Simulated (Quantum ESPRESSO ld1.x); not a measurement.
The numbers below are computed, except where a source is named.
Species: Cm2+. Configuration: [Rn] 5f7 6f1 (not the ground configuration). Level of theory: Dirac Kohn-Sham, PBE, spin-unpolarised, spherical densities, point nucleus; open shells are shared between the two j in proportion to 2j + 1 (ld1.x of Quantum ESPRESSO 7.5).

Radial electron density D(r) = 4 pi r^2 rho(r):

```
   r/bohr * D(r) (the largest magnitude, 188, reaches the edge; | marks zero)
0.0006184 |    *
0.0007315 |     *
0.0008585 |      *
 0.001016 |        *
 0.001201 |          *
 0.001421 |            *
 0.001681 |               *
 0.001973 |                  *
 0.002334 |                     *
  0.00276 |                         *
 0.003265 |                             *
 0.003863 |                                 *
  0.00457 |                                     *
 0.005362 |                                        *
 0.006343 |                                          *
 0.007504 |                                            *
 0.008876 |                                            *
   0.0105 |                                          *
  0.01232 |                                        *
  0.01458 |                                       *
  0.01724 |                                      *
   0.0204 |                                       *
  0.02413 |                                           *
  0.02832 |                                                *
   0.0335 |                                                    *
  0.03962 |                                                      *
  0.04687 |                                                    *
  0.05545 |                                               *
  0.06507 |                                            *
  0.07697 |                                            *
  0.09105 |                                                 *
   0.1077 |                                                     *
   0.1274 |                                                  *
   0.1507 |                                          *
   0.1769 |                                  *
   0.2092 |                                  *
   0.2475 |                                      *
   0.2928 |                                      *
   0.3463 |                              *
   0.4064 |                     *
   0.4808 |              *
   0.5687 |            *
   0.6728 |            *
   0.7958 |         *
   0.9339 |       *
    1.105 |     *
    1.307 |   *
    1.546 |  *
    1.829 | *
    2.146 |*
    2.539 *
    3.003 *
    3.553 *
    4.202 *
    4.971 *
    5.834 *
    6.901 *
    8.163 *
    9.657 *
    11.42 *
    13.41 *
    15.86 *
```

D(r) has 5 maxima, at r = 0.00806, 0.0396, 0.111, 0.272, 5.30 bohr, and minima at 0.0170, 0.0694, 0.195, 4.10 bohr, inside which lie 2.09, 10.81, 30.14, 93.17 electrons.

Timing: the run behind this needed 1.1 s on one thread (processor not recorded).
